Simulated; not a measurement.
Species: Cm3+. Configuration: [Rn] 5f7 (the NIST ground configuration).

All-electron calculation, non-relativistic Kohn-Sham, r2SCAN, spin-polarised, spherical densities, point nucleus; open shells are filled with parallel spins first (spin-orbit coupling, left out, can overturn this in heavy ions); meta-GGA in the generalised Kohn-Sham scheme; relativity is left out, which matters for an element this heavy. Program: a radial shooting solver on a logarithmic mesh with Libxc functionals.

Energy parts (Ry):
| part | energy |
|---|---|
| total | -56792.9579 |
| kinetic | 56782.1488 |
| electron-nucleus | -134558.4094 |
| Hartree | 21917.2616 |
| exchange-correlation | -933.9589 |

Orbitals (lengths in bohr, moments of r in powers of bohr; <r^-3> diverges for s and p1/2; r(max) is where P^2 peaks):
| orbital | occ. | eigenvalue (Ry) | r(max) | <r^4> | <r> | <r^-3> |
|---|---|---|---|---|---|---|
| 1s down | 1 | -8075.713 | 0.01046 | 2.764e-07 | 0.01575 | - |
| 1s up | 1 | -8075.713 | 0.01046 | 2.764e-07 | 0.01575 | - |
| 2s up | 1 | -1416.813 | 0.05650 | 0.00004294 | 0.06580 | - |
| 2s down | 1 | -1416.811 | 0.05650 | 0.00004294 | 0.06580 | - |
| 2p up | 3 | -1372.330 | 0.04372 | 0.00002656 | 0.05547 | 32130 |
| 2p down | 3 | -1372.328 | 0.04372 | 0.00002656 | 0.05547 | 32130 |
| 3s up | 1 | -364.2907 | 0.1522 | 0.001362 | 0.1632 | - |
| 3s down | 1 | -364.1563 | 0.1522 | 0.001362 | 0.1632 | - |
| 3p up | 3 | -342.3799 | 0.1425 | 0.001177 | 0.1547 | 7355 |
| 3p down | 3 | -342.2592 | 0.1425 | 0.001177 | 0.1546 | 7357 |
| 3d up | 5 | -301.4913 | 0.1110 | 0.0007455 | 0.1338 | 1342 |
| 3d down | 5 | -301.4075 | 0.1110 | 0.0007451 | 0.1338 | 1342 |
| 4s up | 1 | -95.81136 | 0.3299 | 0.02535 | 0.3451 | - |
| 4s down | 1 | -95.79402 | 0.3300 | 0.02533 | 0.3451 | - |
| 4p up | 3 | -85.48965 | 0.3263 | 0.02588 | 0.3439 | 1944 |
| 4p down | 3 | -85.46569 | 0.3264 | 0.02585 | 0.3439 | 1943 |
| 4d up | 5 | -66.24401 | 0.3134 | 0.02638 | 0.3388 | 327.4 |
| 4d down | 5 | -66.20202 | 0.3135 | 0.02633 | 0.3388 | 327.1 |
| 4f up | 7 | -39.56416 | 0.2642 | 0.02541 | 0.3226 | 86.16 |
| 4f down | 7 | -39.47503 | 0.2644 | 0.02530 | 0.3225 | 86.09 |
| 5s up | 1 | -22.71564 | 0.6730 | 0.4334 | 0.7072 | - |
| 5s down | 1 | -22.31073 | 0.6706 | 0.4266 | 0.7041 | - |
| 5p up | 3 | -18.60054 | 0.6913 | 0.5174 | 0.7344 | 470.5 |
| 5p down | 3 | -18.17245 | 0.6885 | 0.5096 | 0.7311 | 478.3 |
| 5d up | 5 | -11.34734 | 0.7357 | 0.8128 | 0.8071 | 67.28 |
| 5d down | 5 | -10.87965 | 0.7322 | 0.8093 | 0.8040 | 68.46 |
| 6s up | 1 | -4.75973 | 1.429 | 10.25 | 1.554 | - |
| 6s down | 1 | -4.50770 | 1.453 | 11.54 | 1.599 | - |
| 6p up | 3 | -3.55801 | 1.552 | 15.73 | 1.718 | 79.78 |
| 6p down | 3 | -3.36649 | 1.585 | 17.81 | 1.771 | 71.08 |
| 5f up | 7 | -2.95142 | 0.8729 | 3.747 | 1.093 | 10.10 |
| 5f down | 0 | -2.49860 | 0.8712 | 4.643 | 1.129 | 9.809 |

The highest occupied level is 5f up at -40.156 eV. Virial ratio -V/T = 2.00019. The spin density at the nucleus is 0.788 e/bohr^3 (1s 0.003, 2s -0.401, 3s -2.136, 4s 1.532, 5s -7.939, 6s 9.730). Spin moment in Bohr magnetons: 7.

Run time: the run behind this took 0.27 s of wall time on one thread (processor not recorded).
